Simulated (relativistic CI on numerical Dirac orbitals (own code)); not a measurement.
Radial Dirac CI calculation of Eu6+: levels, rates and radial parameters.

Command:

```sh
python run_levels.py task.json out
```

Input:

```
atom Eu  Z=63  charge=6  electrons=57
nucleus A=153  rms_radius_fm=5.1115
hamiltonian dirac-coulomb  breit=on  qed=on  c_scale=1
orbitals kli  potential=per-configuration
slater_scale 1
correlation none
mixing on
configurations
  [Kr] 4d10 4f5 5s2 5p4
  [Kr] 4d10 4f4 5s 5p6
  [Kr] 4d10 4f3 5s2 5p5 6s
end
```

Hardware: one thread of Neoverse-V1, on a shared host. Rates were computed among at most 200 levels.

**Question.** How large is the problem, and how long does it take?

**Answer.** 3542 determinants at the lowest M give 3542 levels; 32 SCF iterations in all; about 5.9 s of CPU and 0.17 GiB at the peak.
